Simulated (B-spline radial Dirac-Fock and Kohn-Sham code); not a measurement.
## Form factor and incoherent scattering function of Ni

System: the free nickel atom, configuration 1s2 2s2 2p6 3s2 3p6 3d10 (not the ground configuration).

Level of theory: Dirac-Fock orbitals of the configuration average with a finite nucleus; an atomic code on a B-spline grid. f₀ is the Fourier transform of the spherical electron density, S the Waller-Hartree incoherent function, and s = sin θ/λ. The electron scattering factor follows from the Mott-Bethe formula f_e = 0.023934 Å⁻¹·(Z − f₀)/s².

| s (Å⁻¹) | f₀ | S | f_e (Å) |
| --- | --- | --- | --- |
| 0 | 28.000 | 0.000 | – |
| 0.05 | 27.531 | 0.641 | 4.494 |
| 0.1 | 26.281 | 2.175 | 4.113 |
| 0.15 | 24.574 | 3.942 | 3.645 |
| 0.2 | 22.675 | 5.587 | 3.186 |
| 0.25 | 20.751 | 7.047 | 2.776 |
| 0.3 | 18.893 | 8.362 | 2.422 |
| 0.35 | 17.154 | 9.579 | 2.119 |
| 0.4 | 15.565 | 10.724 | 1.860 |
| 0.45 | 14.138 | 11.806 | 1.638 |
| 0.5 | 12.877 | 12.827 | 1.448 |
| 0.6 | 10.832 | 14.675 | 1.141 |
| 0.7 | 9.339 | 16.249 | 0.911 |
| 0.8 | 8.273 | 17.557 | 0.738 |
| 0.9 | 7.509 | 18.630 | 0.605 |
| 1 | 6.943 | 19.515 | 0.504 |
| 1.1 | 6.498 | 20.256 | 0.425 |
| 1.2 | 6.121 | 20.893 | 0.364 |
| 1.4 | 5.450 | 21.956 | 0.275 |
| 1.6 | 4.813 | 22.831 | 0.217 |
| 1.8 | 4.203 | 23.565 | 0.176 |
| 2 | 3.638 | 24.177 | 0.146 |
| 2.5 | 2.538 | 25.273 | 0.098 |
| 3 | 1.876 | 25.940 | 0.069 |
| 3.5 | 1.512 | 26.374 | 0.052 |
| 4 | 1.306 | 26.690 | 0.040 |
| 5 | 1.069 | 27.145 | 0.026 |
| 6 | 0.892 | 27.455 | 0.018 |

f₀ starts at the number of electrons, 28, and has fallen to half at s ≈ 0.46 Å⁻¹. The sum of ⟨r²⟩ over the electrons is 26.34 bohr². It fixes the forward electron scattering factor, f_e(0) = (a₀/3)Σ⟨r²⟩ = 4.646 Å.

Values without a named source are computed, but for edge energies of neutral atoms, which are taken from tables.
